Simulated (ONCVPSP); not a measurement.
Plane-wave convergence, ONCV potential for Ba (Z = 56)

| Item | Value |
| --- | --- |
| Element | barium (Ba) |
| Generator | ONCVPSP 4.0.1 |
| Type | optimised norm-conserving Vanderbilt (ONCV) |
| Functional | PBE |
| Relativity | fully relativistic |
| Frozen core | [Kr] 4d10 |
| Valence charge | 10 |
| Reference configuration | 5s2 5p6 6s1.5 6p0.5 |
| Partial waves | 5s+6s: rc 3.05 bohr, ncon 4, nbas 9, qcut 5.1 1/bohr, 3 projectors, debl 2.8 Ha; 5p+6p: rc 3.55 bohr, ncon 4, nbas 7, qcut 3.1 1/bohr, 2 projectors; d scattering state at 0.28 Ha: rc 3.35 bohr, ncon 4, nbas 7, qcut 3 1/bohr, 3 projectors, debl 0.8 Ha |
| Local potential | polynomial inside 2.30 bohr (lpopt 2, dvloc0 0 Ha) |
| Core correction | Teter function fitted to the true core (icmod 2), fcfact 0.2 |

Open shells are filled in proportion to 2j + 1.

In the d channel the program set the typed energies aside and used -0.088, 0.712, 1.512 Ha (j = l + 1/2; the other j can differ).

Task: For each optimised wave give the share of its norm inside rc, the residual kinetic energy above qcut (Ha) and the cutoffs (Ha) for errors of 10, 1, 0.1 and 0.01 mHa per electron.

Result:

```
               wave  norm inside rc  residual KE  10 mHa  1 mHa  0.1 mHa  0.01 mHa
                 5s           0.984      4.5e-09     3.9    6.5      8.3       9.7
                 6s           0.121      3.4e-08     1.7    5.9      8.1       9.7
      s projector 3           0.137      4.5e-06     7.4    9.9     11.3      13.0
           5p j=3/2           0.975      7.5e-05     3.0    3.9      5.1      10.4
           6p j=3/2           0.068      1.5e-05     2.1    3.2      4.1       5.5
           5p j=1/2           0.983      1.3e-04     3.2    4.0      5.7      11.0
           6p j=1/2           0.083      3.4e-05     2.3    3.4      4.4       6.1
d projector 1 j=5/2           0.549      5.9e-04     3.1    4.2     10.5      15.2
d projector 2 j=5/2           0.160      2.7e-03     3.7    5.2      9.0      16.0
d projector 3 j=5/2           0.203      1.0e-02     4.5    5.9      9.9      22.6
d projector 1 j=3/2           0.569      7.0e-04     3.1    4.3     11.4      15.4
d projector 2 j=3/2           0.161      3.1e-03     3.7    5.3      9.3      16.4
d projector 3 j=3/2           0.205      1.2e-02     4.6    6.0     10.4      23.4
```

The occupied waves need 6.5 Ha and 8.3 Ha for 1 and 0.1 mHa.

The ONCVPSP run behind this took 7.1 s (wall time) on one thread (processor not recorded).
